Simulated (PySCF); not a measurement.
Al2(mu-NMe2)2(H)4 (C₄H₁₆Al₂N₂), SMILES C[N](C)[AlH2].C[N](C)[AlH2] (of the two monomers; the molecule is their bridged dimer), neutral, multiplicity 1. Atoms are numbered in the order given.

```xyz
24

Al    -1.3938     0.0000     0.0036
Al     1.3938     0.0000     0.0036
N      0.0000    -1.3935    -0.0002
C      0.0000    -2.2292    -1.2130
C      0.0000    -2.2371     1.2072
H     -0.8946    -2.8756    -1.2490
H      0.8946    -2.8756    -1.2490
H      0.0000    -1.5970    -2.1126
H      0.8946    -2.8838     1.2389
H     -0.8946    -2.8838     1.2389
H      0.0000    -1.6107     2.1108
H     -2.1663     0.0000    -1.3916
H     -2.1580     0.0000     1.4033
N      0.0000     1.3935    -0.0002
C      0.0000     2.2292    -1.2130
C      0.0000     2.2371     1.2072
H      0.8946     2.8756    -1.2490
H     -0.8946     2.8756    -1.2490
H      0.0000     1.5970    -2.1126
H     -0.8946     2.8838     1.2389
H      0.8946     2.8838     1.2389
H      0.0000     1.6107     2.1108
H      2.1663     0.0000    -1.3916
H      2.1580     0.0000     1.4033
```

Geometry: ωB97X-D3(BJ)/def2-SVP. The isomer is the one that the SMILES or the coordinates give; other isomers of the formula were not compared.

Two levels are set side by side: PBE/pcSseg-1 (PySCF) and PBE0/pcSseg-1 (PySCF). GIAO shifts against NH3 (¹⁵N), TMS (¹H), TMS (¹³C) at the same level; non-relativistic, no solvent, atoms listed together averaged. Differences are taken from unrounded values.

| quantity | PBE0 |
|---|---|
| δ(¹⁵N) of N3, N14 (ppm) | 25.0 |
| δ(¹³C) of C4, C5, C15, C16 (ppm) | 47.4 |
| δ(¹H) of H12, H13, H23, H24 (ppm) | 4.26 |

Question: What does PBE give, and how far is it from PBE0? (Estimate from the structure and the level; the computed values follow.)

Answer: 
```csv
quantity,PBE,PBE minus PBE0
"δ(¹⁵N) of N3, N14 (ppm)",34.7,9.8
"δ(¹³C) of C4, C5, C15, C16 (ppm)",49.4,2.0
"δ(¹H) of H12, H13, H23, H24 (ppm)",4.43,0.16
```

Rough cost on one machine, each run with all the roots and properties that it gave: PBE0 against PBE within a factor of 2.
